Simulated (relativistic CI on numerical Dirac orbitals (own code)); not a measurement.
# Level scheme of Fr²⁵⁺

These numbers are calculated, not measured: Dirac-Coulomb-Breit CI, KLI orbitals optimised for each configuration, a model potential for QED, unscaled Slater integrals (own radial code, finite nucleus).

Configurations in the expansion (outside the closed core [Kr] 4d10): 4f¹⁴5s², 4f¹⁴5s5p, 4f¹⁴5s5d, 4f¹³5s²5p, 4f¹⁴5s5f, 4f¹⁴5p5d, 4f¹⁴5s5g, 4f¹³5s²5d, 4f¹⁴5p², 4f¹³5p³, 4f¹³5p²5d, 4f¹⁴5d², 4f¹³5p5d², 4f¹³5d³, 4f¹⁴5f², 4f¹³5p5f², 4f¹³5d5f². Double excitations out of closed p, d and f shells are left out; levels of such configurations are missing from the list, as are those of other unlisted configurations, and high levels can miss mixing partners.

| No. | Configuration | Term | J | E (eV) | % | Lifetime (s) | jj configuration (%) |
| --- | --- | --- | --- | --- | --- | --- | --- |
| 1 | 4f¹⁴5s² | ¹S | 0 | 0.000 | 99 |  | closed (99) |
| 2 | 4f¹⁴5s5p | ³P° | 0 | 50.423 | 100 |  | 5s 5p1/2 (100) |
| 3 | 4f¹⁴5s5p | ³P° | 1 | 54.622 | 78 | 9.59e-11 | 5s 5p1/2 (98) |
| 4 | 4f¹⁴5s5p | ³P° | 2 | 99.098 | 100 | 1.88e-06 | 5s 5p3/2 (100) |
| 5 | 4f¹⁴5s5p | ¹P° | 1 | 109.140 | 77 | 3.08e-12 | 5s 5p3/2 (98) |
| 6 | 4f¹⁴5p² | ³P | 0 | 116.027 | 71 | 1.26e-11 | 5p1/2^2 (99) |
| 7 | 4f¹³5s²5p | ³D | 3 | 136.839 | 59 | 3.62e-07 | 4f7/2^7 5p1/2 (100) |
| 8 | 4f¹³5s²5p | ³G | 4 | 137.334 | 43 | 1.70e+00 | 4f7/2^7 5p1/2 (100) |
| 9 | 4f¹³5s²5p | ³G | 3 | 144.560 | 76 | 8.65e-06 | 4f5/2^5 4f7/2^8 5p1/2 (100) |
| 10 | 4f¹³5s²5p | ³F | 2 | 145.720 | 41 | 3.54e-08 | 4f5/2^5 4f7/2^8 5p1/2 (100) |
| 11 | 4f¹⁴5p² | ³P | 1 | 160.575 | 100 | 3.82e-12 | 5p1/2 5p3/2 (100) |
| 12 | 4f¹⁴5p² | ¹D | 2 | 161.420 | 63 | 6.68e-12 | 5p1/2 5p3/2 (96) |
| 13 | 4f¹³5s²5p | ³G | 5 | 185.216 | 99 | 1.71e-06 | 4f7/2^7 5p3/2 (99) |
| 14 | 4f¹³5s²5p | ¹D | 2 | 185.657 | 50 | 1.73e-09 | 4f7/2^7 5p3/2 (97) |
| 15 | 4f¹³5s²5p | ¹F | 3 | 186.812 | 43 | 4.27e-09 | 4f7/2^7 5p3/2 (99) |
| 16 | 4f¹³5s²5p | ³F | 4 | 188.000 | 72 | 1.57e-06 | 4f7/2^7 5p3/2 (99) |
| 17 | 4f¹³5s²5p | ³D | 1 | 191.397 | 85 | 1.24e-11 | 4f5/2^5 4f7/2^8 5p3/2 (85) |
| 18 | 4f¹³5s²5p | ³G | 4 | 193.538 | 53 | 1.65e-06 | 4f5/2^5 4f7/2^8 5p3/2 (99) |
| 19 | 4f¹⁴5s5d | ³D | 1 | 193.877 | 85 | 2.10e-12 | 5s 5d3/2 (85) |
| 20 | 4f¹³5s²5p | ³F | 2 | 194.223 | 39 | 5.20e-12 | 4f5/2^5 4f7/2^8 5p3/2 (64) |
| 21 | 4f¹⁴5s5d | ³D | 2 | 195.472 | 52 | 2.69e-12 | 5s 5d3/2 (59) |
| 22 | 4f¹³5s²5p | ³F | 3 | 195.486 | 49 | 1.12e-08 | 4f5/2^5 4f7/2^8 5p3/2 (99) |
| 23 | 4f¹⁴5s5d | ³D | 3 | 202.468 | 100 | 3.73e-12 | 5s 5d5/2 (100) |
| 24 | 4f¹⁴5s5d | ¹D | 2 | 203.438 | 40 | 4.91e-12 | 5s 5d5/2 (59) |
| 25 | 4f¹⁴5s5d | ¹D | 2 | 215.548 | 38 | 1.62e-12 | 5p3/2^2 (58) |
| 26 | 4f¹⁴5p² | ¹S | 0 | 215.727 | 71 | 2.43e-12 | 5p3/2^2 (99) |
| 27 | 4f¹⁴5p5d | ³F° | 2 | 247.151 | 77 | 1.97e-11 | 5p1/2 5d3/2 (100) |
| 28 | 4f¹⁴5p5d | ³D° | 1 | 256.712 | 55 | 1.34e-12 | 5p1/2 5d3/2 (99) |
| 29 | 4f¹⁴5p5d | ³F° | 3 | 260.951 | 58 | 5.59e-12 | 5p1/2 5d5/2 (96) |
| 30 | 4f¹⁴5p5d | ³P° | 2 | 261.254 | 47 | 3.49e-12 | 5p1/2 5d5/2 (100) |
| 31 | 4f¹³5s²5d | ³P° | 2 | 278.548 | 70 | 1.80e-12 | 4f7/2^7 5d3/2 (97) |
| 32 | 4f¹³5s²5d | ³H° | 5 | 279.966 | 52 | 1.77e-12 | 4f7/2^7 5d3/2 (99) |
| 33 | 4f¹³5s²5d | ³F° | 3 | 281.237 | 42 | 1.74e-12 | 4f7/2^7 5d3/2 (99) |
| 34 | 4f¹³5s²5d | ³G° | 4 | 281.901 | 43 | 1.74e-12 | 4f7/2^7 5d3/2 (98) |
| 35 | 4f¹³5s²5d | ³P° | 1 | 287.056 | 64 | 2.19e-12 | 4f5/2^5 4f7/2^8 5d3/2 (60) |
| 36 | 4f¹³5s²5d | ³H° | 4 | 287.423 | 85 | 1.78e-12 | 4f5/2^5 4f7/2^8 5d3/2 (96) |
| 37 | 4f¹³5s²5d | ³F° | 2 | 288.391 | 61 | 1.92e-12 | 4f5/2^5 4f7/2^8 5d3/2 (82) |
| 38 | 4f¹³5s²5d | ³H° | 6 | 288.413 | 99 | 3.63e-12 | 4f7/2^7 5d5/2 (99) |
| 39 | 4f¹³5s²5d | ¹D° | 2 | 289.057 | 81 | 3.13e-12 | 4f7/2^7 5d5/2 (81) |
| 40 | 4f¹³5s²5d | ³G° | 3 | 289.908 | 68 | 1.88e-12 | 4f5/2^5 4f7/2^8 5d3/2 (83) |
| 41 | 4f¹³5s²5d | ³F° | 4 | 290.654 | 59 | 3.53e-12 | 4f7/2^7 5d5/2 (97) |
| 42 | 4f¹³5s²5d | ¹F° | 3 | 290.791 | 63 | 3.05e-12 | 4f7/2^7 5d5/2 (83) |
| 43 | 4f¹³5s²5d | ³G° | 5 | 291.038 | 81 | 3.55e-12 | 4f7/2^7 5d5/2 (98) |
| 44 | 4f¹³5s²5d | ¹P° | 1 | 292.331 | 84 | 6.61e-13 | 4f7/2^7 5d5/2 (55) |
| 45 | 4f¹³5s²5d | ³P° | 0 | 294.141 | 99 | 3.72e-12 | 4f5/2^5 4f7/2^8 5d5/2 (99) |

Energies count from the lowest computed level; ° marks odd parity; lifetimes are radiative, by E1, M1, E2, M2, E3 decay to levels of this space only; some are left blank where a channel outside the calculation adds to the decay or the decay crosses a small, uncertain gap. Filled j subshells are mostly left out of the jj labels.

The mean weight of the leading LS term, summed over parents, in these 45 levels is 68 %, and that of the leading jj configuration (from the same eigenvectors) 91 %, so jj coupling describes them better and the LS labels are nominal.

At this charge energies of transitions that change n are usually good to better than 1 %, and those within a shell (Δn = 0) to a few per cent.

LS names give the leading component of a level, which can be under half, so a name can repeat, a term be missing and a line seem to break the LS rules.

The run behind this needed 2.3 s on one thread of Intel Xeon 6975P-C (Granite Rapids). The host was shared, so the time is rough.
